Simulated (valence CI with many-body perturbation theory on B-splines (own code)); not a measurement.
Which ion has this spectrum?

A relativistic CI+MBPT calculation for an atom or ion with 83 electrons gives these levels (cm⁻¹):

| J | Parity | E | g |
| --- | --- | --- | --- |
| 3/2 | odd | 0.0 | 1.49 |
| 3/2 | odd | 30368 | 1.37 |
| 5/2 | odd | 37092 | 1.20 |
| 1/2 | odd | 47018 | 0.67 |
| 3/2 | odd | 78355 | 1.27 |
| 3/2 | even | 118951 | 0.80 |
| 5/2 | even | 122148 | 1.40 |
| 1/2 | even | 126786 | 2.07 |
| 5/2 | even | 133005 | 1.30 |
| 3/2 | even | 141854 | 1.18 |
| 1/2 | even | 143490 | 2.35 |
| 5/2 | even | 151583 | 0.96 |
| 1/2 | even | 152370 | 0.31 |
| 3/2 | even | 152398 | 1.06 |

The energies are calculated, with errors of perhaps 300 cm⁻¹, more in some levels.

Task: Which is it?
A. Ra5+
B. At2+
C. Po+
D. Rn3+

Result: D. Rn3+, ground level (6s^2 6p1/2^2 6p3/2) J=3/2.

Timing: the run behind this needed 15 min of wall time on one thread of Intel Xeon at 2.3 GHz. The host was shared, so the time is rough.
